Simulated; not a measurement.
Reaction (redistribution): `CB[Te][AlH2]` + `C[SiH2]BO` → `OB[SiH2][AlH2]` + `CB[Te]C`

Program: an electronic-structure code. Geometries: PBE0-D4/def2-TZVP. ΔE: electronic, gas phase. CCSD(T)/CBS is the MP2 limit (def2-TZVPP, def2-QZVPP) plus CCSD(T) − MP2 in def2-TZVPP, frozen cores. Functionals use def2-TZVPP. Elements past krypton have def2 core potentials. For Te outer-core shells are correlated without core-valence functions, which leaves a few kJ/mol of doubt a bond. Each species was taken in one conformer, which may not be the lowest.

`CB[Te][AlH2]`:

```xyz
10

C     0.414   -1.333    0.494
B    -0.094   -1.100   -0.952
Te   -0.750    0.752   -1.838
Al   -0.411    2.341    0.106
H     0.470   -0.459    1.141
H    -0.231   -2.083    0.971
H     1.404   -1.805    0.450
H    -0.166   -2.011   -1.725
H    -0.799    3.855   -0.142
H     0.162    1.843    1.495
```

`C[SiH2]BO`:

Cartesian coordinates in Å:
```
C -1.618 -0.501 -0.089
Si -0.329 0.859 0.013
B 1.578 0.175 0.073
O 1.791 -1.162 0.051
H -1.471 -1.102 -0.989
H -1.541 -1.168 0.772
H -2.629 -0.089 -0.114
H -0.465 1.781 -1.156
H -0.567 1.698 1.227
H 2.531 0.914 0.128
H 2.721 -1.406 0.083
```

`OB[SiH2][AlH2]`:

```xyz
10

O     1.194    1.990    0.479
B     0.982    0.711    0.864
Si    0.548   -0.684   -0.531
Al   -1.894   -0.860   -0.688
H     1.362    2.589    1.213
H     1.000    0.437    2.038
H     1.076   -2.007   -0.078
H     1.146   -0.371   -1.861
H    -2.724   -1.490    0.514
H    -2.690   -0.315   -1.951
```

`CB[Te]C`:

Z-matrix (Å, degrees):
```
C
B 1 1.557
H 1 1.097 2 109.2
H 1 1.091 2 116.0 3 122.7
H 1 1.097 2 109.3 3 -114.5
Te 2 2.110 1 125.8 3 -122.6
H 2 1.197 1 121.4 3 57.3
C 6 2.144 2 100.0 1 -0.1
H 8 1.088 6 107.4 2 -179.8
H 8 1.087 6 109.6 2 61.0
H 8 1.087 6 109.6 2 -60.6
```

```json
{"species": "`CB[Te][AlH2]`", "PBE-D4 energy (Eh)": "-576.83263"}
{"species": "`C[SiH2]BO`", "PBE-D4 energy (Eh)": "-431.65389"}
{"species": "`OB[SiH2][AlH2]`", "PBE-D4 energy (Eh)": "-635.25644"}
{"species": "`CB[Te]C`", "PBE-D4 energy (Eh)": "-373.18734"}
```

Task: Work out ΔE.

Result: ΔE = (-635.25644) + (-373.18734) − (-576.83263) − (-431.65389) = 0.04274 Eh = +1.16 eV. CCSD(T)/CBS gives +1.31 eV.

Largest T1 diagnostic among the species: 0.015.

From PBE to PBE0 (25 % exact exchange), in def2-TZVPP and without D4, ΔE moves by +0.11 eV. In def2-TZVPP, CCSD(T) changes the Hartree–Fock value by −0.22 eV (the triples alone add −0.03 eV) and MP2 changes it by −0.10 eV.

Wall times of runs on species here (10 to 11 atoms): PBE-D4/def2-TZVPP single point (4 runs), 1.4 to 3.5 s each; PBE0-D4/def2-TZVPP single point (4 runs), 1.4 to 3.7 s each; MP2/def2-QZVPP single point (4 runs), 9 to 28 s each; PBE0-D4/def2-TZVP relaxation (4 runs), 23 to 31 s each; PBE0-D4/def2-TZVP vibrational analysis (3 runs), 63 s to 2.9 min each; CCSD(T)/def2-TZVPP single point (4 runs), 28 s to 7.1 min each. They ran on 2 to 4 threads of AMD EPYC 9B45 or Arm Neoverse V1 (where recorded). Some hosts were shared, so the times are rough. The program was a development build.
